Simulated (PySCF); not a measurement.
Al(H)3(PH3) (AlH₆P), SMILES P.[AlH3] (of its parts, which are bonded in the computed structure), neutral, multiplicity 1. The structure is a stationary point at PBE-D3(BJ)/def2-TZVP.

All values below come from PBE-D3(BJ)/def2-TZVP (PySCF).

Harmonic wavenumbers (cm⁻¹): 142, 192, 192, 255, 496, 496, 665, 728, 728, 963, 1080, 1080, 1824, 1824, 1827, 2383, 2402, 2402. Rotational constants (GHz): 40.98, 4.396, 4.396; symmetry number 3.

Work out the zero-point energy and the ideal-gas rigid-rotor harmonic-oscillator thermochemistry at 298.15 K and 1 atm.

ZPE = ½ Σ hcν = ½ × 19682 cm⁻¹ = 117.72 kJ/mol. H − E(el) = 135.96 kJ/mol. Entropy in J/(mol K): translation 160.61, rotation 89.28, vibration 47.56, total 297.46. G − E(el) = 47.27 kJ/mol. Cp = 89.43 J/(mol K). Modes under 150 cm⁻¹ make the vibrational entropy uncertain.
